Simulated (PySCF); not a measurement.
PySCF job for Al(H)2(OH)(NH3) (AlH6NO), SMILES N.[OH][AlH2] (of its parts, which are bonded in the computed structure), neutral, multiplicity 1, TDDFT-LC-ωPBE/def2-SVPD. The structure is a stationary point at B3LYP-D3(BJ)/def2-TZVP. The geometry has at least one imaginary mode, so it is a saddle point at that level.

```python
import numpy as np
from pyscf import gto, scf, dft, tdscf

mol = gto.M(
    atom='''
    Al    0.66945629   -0.26916523   -0.00000000
    H     1.48771277   -0.16125746    1.36591810
    H     1.48771278   -0.16125746   -1.36591809
    O    -0.78903008   -1.21220341   -0.00000000
    H    -0.82221566   -2.16757946    0.00000001
    N    -0.39067275    1.48175348   -0.00000000
    H    -0.99195226    1.49484363   -0.81933644
    H     0.17471268    2.32490804    0.00000000
    H    -0.99195227    1.49484363    0.81933644
    ''',
    basis='def2-SVPD',
    charge=0,
    spin=0,
    symmetry=True,
    max_memory=1600,
    verbose=4,
)
mf = dft.RKS(mol, xc='lc_wpbe').density_fit(auxbasis='def2-universal-jkfit')
mf.grids.level = 3
mf.conv_tol = 1e-9
mf.max_cycle = 100
mf.kernel()
mf.grids = dft.Grids(mol).set(level=1).build(with_non0tab=True)  # coarser grid for the response kernel
td = tdscf.TDDFT(mf)
td.singlet = True
td.nstates = 10
td.conv_tol = 1e-4
td.kernel(x0=td.get_init_guess(mf, 15))
td.analyze()
tt = tdscf.TDA(mf)
tt.singlet = False
tt.nstates = 4
tt.conv_tol = 1e-4
tt.kernel(x0=tt.get_init_guess(mf, 9))
tt.analyze(verbose=3)
```

Program output:

```
PySCF version 2.14.0

[INPUT] verbose = 4
[INPUT] num. atoms = 9
[INPUT] num. electrons = 34
[INPUT] charge = 0
[INPUT] spin (= nelec alpha-beta = 2S) = 0
[INPUT] symmetry True subgroup None
[INPUT] Mole.unit = angstrom
[INPUT] Symbol           X                Y                Z      unit          X                Y                Z       unit  Magmom
[INPUT]  1 Al     0.669456290000  -0.269165230000   0.000000000000 AA    1.265089040467  -0.508648566956   0.000000000000 Bohr   0.0
[INPUT]  2 H      1.487712770000  -0.161257460000   1.365918100000 AA    2.811369687318  -0.304732434943   2.581211117586 Bohr   0.0
[INPUT]  3 H      1.487712780000  -0.161257460000  -1.365918090000 AA    2.811369706215  -0.304732434943  -2.581211098689 Bohr   0.0
[INPUT]  4 O     -0.789030080000  -1.212203410000   0.000000000000 AA   -1.491050755244  -2.290732452164   0.000000000000 Bohr   0.0
[INPUT]  5 H     -0.822215660000  -2.167579460000   0.000000010000 AA   -1.553762412729  -4.096131532633   0.000000018897 Bohr   0.0
[INPUT]  6 N     -0.390672750000   1.481753480000   0.000000000000 AA   -0.738264501831   2.800108261321   0.000000000000 Bohr   0.0
[INPUT]  7 H     -0.991952260000   1.494843630000  -0.819336440000 AA   -1.874518100043   2.824845059751  -1.548321475476 Bohr   0.0
[INPUT]  8 H      0.174712680000   2.324908040000   0.000000000000 AA    0.330159115689   4.393439460399   0.000000000000 Bohr   0.0
[INPUT]  9 H     -0.991952270000   1.494843630000   0.819336440000 AA   -1.874518118941   2.824845059751   1.548321475476 Bohr   0.0

nuclear repulsion = 114.478739071404
point group symmetry = Cs
symmetry origin: [-4.44641437e-09  5.55801888e-10  1.11160360e-09]
symmetry axis x: [ 1.00000000e+00 -5.22640387e-09 -1.09318175e-09]
symmetry axis y: [-5.22640387e-09 -1.00000000e+00  6.19089482e-10]
symmetry axis z: [1.09318175e-09 6.19089478e-10 1.00000000e+00]
num. orbitals of irrep A' = 75
num. orbitals of irrep A" = 40
number of shells = 51
number of NR pGTOs = 165
number of NR cGTOs = 115
basis = def2-SVPD
ecp = {}


[settings echo left out]
init E= -375.567487887903
HOMO (A") = -0.340057712650716  LUMO (A') = 0.00843645925142722  gap/eV = 9.48301
cycle= 1 E= -375.656808783842  delta_E= -0.0893  |g|= 0.749  |ddm|= 3.33
HOMO (A") = -0.213125982306937  LUMO (A') = 0.0475177857366553  gap/eV = 7.09248
cycle= 2 E= -375.641697037845  delta_E= 0.0151  |g|= 0.858  |ddm|= 1.95
HOMO (A") = -0.353132051133108  LUMO (A') = 0.0473616346471242  gap/eV = 10.89799
cycle= 3 E= -375.77561499048  delta_E= -0.134  |g|= 0.0456  |ddm|= 0.864
HOMO (A") = -0.35955087378088  LUMO (A') = 0.050883438837463  gap/eV = 11.16849
cycle= 4 E= -375.776276197622  delta_E= -0.000661  |g|= 0.0104  |ddm|= 0.138
HOMO (A") = -0.359077112332581  LUMO (A') = 0.0515087946705872  gap/eV = 11.17261
cycle= 5 E= -375.776317063446  delta_E= -4.09e-05  |g|= 0.00381  |ddm|= 0.0317
HOMO (A") = -0.359031022955357  LUMO (A') = 0.0513473835564082  gap/eV = 11.16697
cycle= 6 E= -375.776321506804  delta_E= -4.44e-06  |g|= 0.00132  |ddm|= 0.00635
HOMO (A") = -0.359023130612961  LUMO (A') = 0.0513587329904004  gap/eV = 11.16706
cycle= 7 E= -375.77632214225  delta_E= -6.35e-07  |g|= 0.000186  |ddm|= 0.00316
HOMO (A") = -0.35901698499869  LUMO (A') = 0.0513588997873669  gap/eV = 11.16690
cycle= 8 E= -375.776322163095  delta_E= -2.08e-08  |g|= 3.82e-05  |ddm|= 0.000751
HOMO (A") = -0.359021294721641  LUMO (A') = 0.0513595472014532  gap/eV = 11.16703
cycle= 9 E= -375.776322164191  delta_E= -1.1e-09  |g|= 7.75e-06  |ddm|= 0.000202
HOMO (A") = -0.359021311348302  LUMO (A') = 0.051359705213426  gap/eV = 11.16704
cycle= 10 E= -375.776322164246  delta_E= -5.5e-11  |g|= 1.62e-06  |ddm|= 3.56e-05
HOMO (A") = -0.359021343143452  LUMO (A') = 0.051359749729238  gap/eV = 11.16704
Extra cycle  E= -375.776322164248  delta_E= -2.39e-12  |g|= 6.17e-07  |ddm|= 5.36e-06
converged SCF energy = -375.776322164248
tot grids = 31488


******** <class 'pyscf.tdscf.rks.TDDFT'> for <class 'pyscf.df.df_jk.DFSymAdaptedRKS'> ********
nstates = 10 singlet
deg_eia_thresh = 1.000e-03
wfnsym = None
conv_tol = 0.0001
eigh lindep = 1e-12
eigh level_shift = 0
eigh max_cycle = 100


Excitation energies (eV)
[6.67794812 7.03632215 7.86400142 8.04175957 8.12991921 8.28119567
 8.65565551 8.78202215 9.19232044 9.2749001 ]

** Singlet excitation energies and oscillator strengths **
Excited State   1:   A"      6.67795 eV    185.66 nm  f=0.0152
      17 -> 18       -0.28919
      17 -> 19       -0.56737
      17 -> 20        0.10866
      17 -> 21        0.13793
      17 -> 23       -0.12443
      17 -> 27       -0.13140
Excited State   2:   A"      7.03632 eV    176.21 nm  f=0.0062
      15 -> 19        0.13288
      17 -> 18       -0.54402
      17 -> 19        0.23715
      17 -> 20       -0.25871
Excited State   3:   A"      7.86400 eV    157.66 nm  f=0.0013
      17 -> 18       -0.23986
      17 -> 19        0.19497
      17 -> 20        0.56540
      17 -> 21       -0.16575
      17 -> 24        0.12388
      17 -> 34       -0.11603
Excited State   4:  ???      8.04176 eV    154.18 nm  f=0.1026
      14 -> 18       -0.14225
      14 -> 19        0.10839
      14 -> 23       -0.12554
      16 -> 18       -0.10740
      16 -> 19        0.57935
      16 -> 20       -0.19292
      16 -> 21       -0.14192
Excited State   5:   A"      8.12992 eV    152.50 nm  f=0.1517
      15 -> 18       -0.17799
      15 -> 19        0.47759
      15 -> 20       -0.16752
      15 -> 21       -0.10845
      15 -> 23       -0.12927
      17 -> 18        0.14809
      17 -> 21       -0.18914
      17 -> 23       -0.28097
      17 -> 27       -0.11164
Excited State   6:  ???      8.28120 eV    149.72 nm  f=0.1898
      14 -> 19        0.10421
      16 -> 18       -0.60859
      16 -> 19       -0.15497
      16 -> 20       -0.15550
      16 -> 23       -0.11327
      17 -> 22       -0.14898
Excited State   7:   A"      8.65566 eV    143.24 nm  f=0.1541
      15 -> 18        0.42953
      15 -> 19        0.26915
      15 -> 20        0.12754
      15 -> 21       -0.14225
      17 -> 18        0.10134
      17 -> 21        0.30507
      17 -> 24       -0.18161
Excited State   8:   A"      8.78202 eV    141.18 nm  f=0.0869
      15 -> 18       -0.30165
      15 -> 20       -0.15614
      15 -> 23       -0.10184
      17 -> 18        0.10203
      17 -> 20        0.13503
      17 -> 21        0.51501
      17 -> 24        0.13292
      17 -> 28       -0.13402
Excited State   9:  ???      9.19232 eV    134.88 nm  f=0.1561
      14 -> 18       -0.10990
      14 -> 20        0.11554
      16 -> 18        0.18653
      16 -> 20       -0.36026
      16 -> 21        0.17380
      17 -> 22       -0.43867
      17 -> 25        0.12590
      17 -> 26        0.16310
Excited State  10:  ???      9.27490 eV    133.68 nm  f=0.1243
      14 -> 18       -0.15422
      14 -> 19       -0.15930
      16 -> 19       -0.14066
      16 -> 20       -0.28127
      16 -> 21        0.11395
      17 -> 22        0.43163
      17 -> 25        0.34645

** Transition electric dipole moments (AU) **
state          X           Y           Z        Dip. S.      Osc.
  1         0.0000      0.0000      0.3044      0.0927      0.0152
  2         0.0000     -0.0000      0.1897      0.0360      0.0062
  3        -0.0000     -0.0000     -0.0831      0.0069      0.0013
  4        -0.5159     -0.5047      0.0000      0.5209      0.1026
  5         0.0000      0.0000     -0.8726      0.7614      0.1517
  6        -0.4676      0.8467     -0.0000      0.9356      0.1898
  7         0.0000      0.0000      0.8526      0.7269      0.1541
  8         0.0000      0.0000      0.6355      0.4039      0.0869
  9        -0.7931     -0.2531      0.0000      0.6930      0.1561
 10        -0.3460     -0.6536     -0.0000      0.5469      0.1243

** Transition velocity dipole moments (imaginary part, AU) **
state          X           Y           Z        Dip. S.      Osc.
  1         0.0000     -0.0000      0.0748      0.0056      0.0152
  2        -0.0000     -0.0000      0.0639      0.0041      0.0105
  3        -0.0000      0.0000     -0.0209      0.0004      0.0010
  4        -0.1570     -0.1536     -0.0000      0.0482      0.1088
  5        -0.0000      0.0000     -0.2667      0.0711      0.1587
  6        -0.1422      0.2597     -0.0000      0.0877      0.1921
  7        -0.0000     -0.0000      0.2793      0.0780      0.1635
  8         0.0000     -0.0000      0.2165      0.0469      0.0969
  9        -0.2712     -0.0851      0.0000      0.0808      0.1594
 10        -0.1143     -0.2267      0.0000      0.0645      0.1261

** Transition magnetic dipole moments (imaginary part, AU) **
state          X           Y           Z
  1         1.3339      0.1355     -0.0000
  2        -0.2374      1.2802      0.0000
  3         0.0371     -1.3017     -0.0000
  4        -0.0000      0.0000      1.4643
  5         0.1501     -0.6184      0.0000
  6         0.0000      0.0000     -0.6418
  7         0.6006      0.8885      0.0000
  8        -0.1782      0.4759      0.0000
  9        -0.0000     -0.0000      0.1250
 10        -0.0000      0.0000      0.8789


******** <class 'pyscf.tdscf.rks.TDA'> for <class 'pyscf.df.df_jk.DFSymAdaptedRKS'> ********
nstates = 4 triplet
deg_eia_thresh = 1.000e-03
wfnsym = None
conv_tol = 0.0001
eigh lindep = 1e-12
eigh level_shift = 0
eigh max_cycle = 100


Excitation energies (eV)
[6.15023961 6.72949108 7.24868357 7.28927945]

** Triplet excitation energies and oscillator strengths **
Excited State   1:   A"      6.15024 eV    201.59 nm  f=0.0000
Excited State   2:   A"      6.72949 eV    184.24 nm  f=0.0000
Excited State   3:   A"      7.24868 eV    171.04 nm  f=0.0000
Excited State   4:   A'      7.28928 eV    170.09 nm  f=0.0000
```

Self-consistency was reached.
